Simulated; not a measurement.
`O[SiH](F)C[SiH3]` → `FC[SiH3]` + `O[SiH]`  (silylene formation by 1,1-elimination)

Computed with an electronic-structure code on PBE0-D4/def2-TZVP structures; ΔE is electronic, products minus reactants. CBS: MP2 limit from def2 TZ/QZ plus the TZ coupled-cluster correction, frozen cores. This one scheme is used for every species. Functionals use def2-TZVPP. One conformer a species, not always the lowest.

```csv
level,ΔE (kcal/mol)
PBE0-D4,112.0
ωB97X-V,111.9
HF/def2-TZVPP,109.3
SCS-MP2/def2-TZVPP,113.1
CCSD/def2-TZVPP,110.7
CCSD(T)/def2-TZVPP,110.9
HF/def2-QZVPP,109.8
CCSD/CBS(def2),112.8
```

(1) What does CCSD(T)/CBS give? (Estimate.)

Largest T1 diagnostic among the species: 0.016.

## Answers

(1) Computed: +113.0 kcal/mol. The listed levels differ from it by -1.0, -1.1, -3.7, 0.1, -2.3, -2.1, -3.2, -0.2 kcal/mol.

The D4 term adds +4.1 kcal/mol with B3LYP and +2.2 kcal/mol with PBE0; it sums over pairs of atoms, weighted by their polarisabilities, and B3LYP, whose exchange is more repulsive, gets the larger term. In def2-TZVPP, CCSD(T) changes the Hartree–Fock value by +1.6 kcal/mol (the triples alone add +0.2 kcal/mol) and MP2 changes it by +8.4 kcal/mol. From PBE to PBE0 (25 % exact exchange), in def2-TZVPP and without D4, ΔE moves by +5.9 kcal/mol.

B3LYP here is the variant with VWN-RPA as its local correlation; programs differ in this.

CCSD(T)/CBS has its own doubt, a few kJ/mol and more with outer-core shells, so smaller differences from it don't rank the levels.

Wall-clock times of runs on species here (4 to 12 atoms): PBE0-D4/def2-TZVPP single point (3 runs), 0.3 to 5.5 s each on 2 to 4 threads; CCSD(T)/def2-QZVPP single point, 8.5 s on 4 threads; CCSD(T)/def2-TZVPP single point (3 runs), 1 s to 4.8 min each on 2 to 4 threads; PBE0-D4/def2-TZVP vibrational analysis (2 runs), 6 to 55 s each on 2 to 4 threads. They ran on Arm Neoverse V1 or Arm Neoverse V2. The hosts were shared, and the program was a development build.
